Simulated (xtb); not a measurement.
xtb input (GFN2-xTB):

```bash
xtb mol.xyz --gfn 2 --sp --chrg 2 --uhf 1
```
mol.xyz:
```
5

O     -0.00000000    -0.00000000    -1.91661473
B     -0.00000000    -0.00000000    -0.70071918
B      0.00000000     0.00000000     0.93800571
O      0.00000000     0.00000000     2.12915888
H     -0.00000000    -0.00000000    -2.88678583
```

Output:

```
           -------------------------------------------------
          |                Calculation Setup                |
           -------------------------------------------------

           -------------------------------------------------
          |                 G F N 2 - x T B                 |
           -------------------------------------------------

        Reference                      10.1021/acs.jctc.8b01176
      * Hamiltonian:
        H0-scaling (s, p, d)           1.850000    2.230000    2.230000
        zeta-weighting                 0.500000
      * Dispersion:
        s8                             2.700000
        a1                             0.520000
        a2                             5.000000
        s9                             5.000000
      * Repulsion:
        kExp                           1.500000    1.000000
        rExp                           1.000000
      * Coulomb:
        alpha                          2.000000
        third order                    shell-resolved
        anisotropic                    true
        a3                             3.000000
        a5                             4.000000
        cn-shift                       1.200000
        cn-exp                         4.000000
        max-rad                        5.000000

          ...................................................
          :                      SETUP                      :
          :.................................................:
          :  # basis functions                  17          :
          :  # atomic orbitals                  17          :
          :  # shells                            9          :
          :  # electrons                        17          :
          :  max. iterations                   250          :
          :  Hamiltonian                  GFN2-xTB          :
          :  restarted?                      false          :
          :  GBSA solvation                  false          :
          :  PC potential                    false          :
          :  electronic temp.          300.0000000     K    :
          :  accuracy                    1.0000000          :
          :  -> integral cutoff          0.2500000E+02      :
          :  -> integral neglect         0.1000000E-07      :
          :  -> SCF convergence          0.1000000E-05 Eh   :
          :  -> wf. convergence          0.1000000E-03 e    :
          :  Broyden damping             0.4000000          :
          :  net charge                          2          :
          :  unpaired electrons                  1          :
          ...................................................

 iter      E             dE          RMSdq      gap      omega  full diag
   1     -9.3505735 -0.935057E+01  0.196E+01    4.87       0.0  T
   2     -9.1290999  0.221474E+00  0.117E+01    5.02       1.0  T
   3     -9.8105302 -0.681430E+00  0.966E+00    4.67       1.0  T
   4     -9.9495639 -0.139034E+00  0.214E+00    5.64       1.0  T
   5     -9.9682003 -0.186364E-01  0.738E-01    5.64       1.0  T
   6     -9.9683262 -0.125898E-03  0.340E-01    5.55       1.0  T
   7     -9.9684518 -0.125541E-03  0.149E-01    5.57       1.0  T
   8     -9.9685639 -0.112124E-03  0.322E-02    5.57       1.4  T
   9     -9.9685456  0.183204E-04  0.543E-02    5.57       1.0  T
  10     -9.9685656 -0.200003E-04  0.488E-03    5.57       9.2  T
  11     -9.9685652  0.335911E-06  0.899E-03    5.57       5.0  T
  12     -9.9685656 -0.335742E-06  0.229E-03    5.57      19.5  T
  13     -9.9685656 -0.209359E-07  0.722E-04    5.57      62.0  T
  14     -9.9685656 -0.162959E-08  0.483E-05    5.57     925.2  T

   *** convergence criteria satisfied after 14 iterations ***

         #    Occupation            Energy/Eh            Energy/eV
      -------------------------------------------------------------
         1        2.0000           -1.2588528             -34.2551
       ...           ...                  ...                  ...
         3        2.0000           -1.1705024             -31.8510
         4        2.0000           -1.0981461             -29.8821
         5        2.0000           -1.0981461             -29.8821
         6        2.0000           -1.0792870             -29.3689
         7        2.0000           -1.0720575             -29.1722
         8        2.0000           -1.0720575             -29.1722
         9        1.0000           -1.0213222             -27.7916 (HOMO)
        10                         -0.8166886             -22.2232 (LUMO)
        11                         -0.8166886             -22.2232
        12                         -0.6486246             -17.6500
        13                         -0.6486246             -17.6500
        14                         -0.5055036             -13.7555
       ...                                ...                  ...
        17                          0.7065345              19.2258
      -------------------------------------------------------------
                  HL-Gap            0.2046336 Eh            5.5684 eV
             Fermi-level           -0.9826892 Eh          -26.7403 eV

 SCC (total)                   0 d,  0 h,  0 min,  0.004 sec
 SCC setup                      ...        0 min,  0.000 sec (  3.148%)
 Dispersion                     ...        0 min,  0.000 sec (  1.255%)
 classical contributions        ...        0 min,  0.000 sec (  0.597%)
 integral evaluation            ...        0 min,  0.000 sec ( 11.605%)
 iterations                     ...        0 min,  0.003 sec ( 62.902%)
 molecular gradient             ...        0 min,  0.001 sec ( 17.813%)
 printout                       ...        0 min,  0.000 sec (  2.311%)

         :::::::::::::::::::::::::::::::::::::::::::::::::::::
         ::                     SUMMARY                     ::
         :::::::::::::::::::::::::::::::::::::::::::::::::::::
         :: total energy              -9.844907035470 Eh    ::
         :: gradient norm              0.144598994893 Eh/a0 ::
         :: HOMO-LUMO gap              5.568363945535 eV    ::
         ::.................................................::
         :: SCC energy                -9.968566163262 Eh    ::
         :: -> isotropic ES            0.538262601582 Eh    ::
         :: -> anisotropic ES         -0.031441436881 Eh    ::
         :: -> anisotropic XC         -0.013579645684 Eh    ::
         :: -> dispersion             -0.001109472917 Eh    ::
         :: repulsion energy           0.123659127792 Eh    ::
         :: add. restraining           0.000000000000 Eh    ::
         :: total charge               2.000000000003 e     ::
         :::::::::::::::::::::::::::::::::::::::::::::::::::::

           -------------------------------------------------
          |                Property Printout                |
           -------------------------------------------------

    * Orbital Energies and Occupations

         #    Occupation            Energy/Eh            Energy/eV
      -------------------------------------------------------------
         1        2.0000           -1.2588528             -34.2551
         2        2.0000           -1.2361081             -33.6362
         3        2.0000           -1.1705024             -31.8510
         4        2.0000           -1.0981461             -29.8821
         5        2.0000           -1.0981461             -29.8821
         6        2.0000           -1.0792870             -29.3689
         7        2.0000           -1.0720575             -29.1722
         8        2.0000           -1.0720575             -29.1722
         9        1.0000           -1.0213222             -27.7916 (HOMO)
        10                         -0.8166886             -22.2232 (LUMO)
Note: The following floating-point exceptions are signalling: IEEE_DENORMAL
normal termination of xtb
        11                         -0.8166886             -22.2232
        12                         -0.6486246             -17.6500
        13                         -0.6486246             -17.6500
        14                         -0.5055036             -13.7555
        15                         -0.2911709              -7.9232
        16                          0.2777801               7.5588
        17                          0.7065345              19.2258
      -------------------------------------------------------------
                  HL-Gap            0.2046336 Eh            5.5684 eV
             Fermi-level           -0.9826892 Eh          -26.7403 eV

     #   Z          covCN         q      C6AA      α(0)
     1   8 O        1.593     0.084    13.480     4.955
     2   5 B        1.754     0.548    29.406    11.426
     3   5 B        1.754     0.498    30.504    11.638
     4   8 O        0.789     0.324    11.424     4.530
     5   1 H        0.804     0.546     0.289     0.844

 Mol. C6AA /au·bohr⁶  :        332.792629
 Mol. C8AA /au·bohr⁸  :      10233.747218
 Mol. α(0) /au        :         33.393390

Wiberg/Mayer (AO) data.
largest (>0.10) Wiberg bond orders for each atom

 ---------------------------------------------------------------------------
     #   Z sym  total        # sym  WBO       # sym  WBO       # sym  WBO
 ---------------------------------------------------------------------------
     1   8 O    3.043 --     2 B    2.320     5 H    0.683
     2   5 B    3.266 --     1 O    2.320     3 B    0.729     4 O    0.209
     3   5 B    3.343 --     4 O    2.606     2 B    0.729
     4   8 O    2.858 --     3 B    2.606     2 B    0.209
     5   1 H    0.702 --     1 O    0.683
 ---------------------------------------------------------------------------

Topologies differ in total number of bonds
Writing topology from bond orders to xtbtopo.mol

molecular dipole:
                 x           y           z       tot (Debye)
 q only:        0.000       0.000      -1.827
   full:       -0.000      -0.000      -1.754       4.458
molecular quadrupole (traceless):
                xx          xy          yy          xz          yz          zz
 q only:      -12.560       0.000     -12.560       0.000       0.000      25.120
  q+dip:      -14.536       0.000     -14.536       0.000      -0.000      29.073
   full:      -12.561       0.000     -12.561       0.000      -0.000      25.122

           -------------------------------------------------
          | TOTAL ENERGY               -9.844907035470 Eh   |
          | GRADIENT NORM               0.144598994893 Eh/α |
          | HOMO-LUMO GAP               5.568363945535 eV   |
           -------------------------------------------------

------------------------------------------------------------------------
------------------------------------------------------------------------
 total:
 SCF:
```
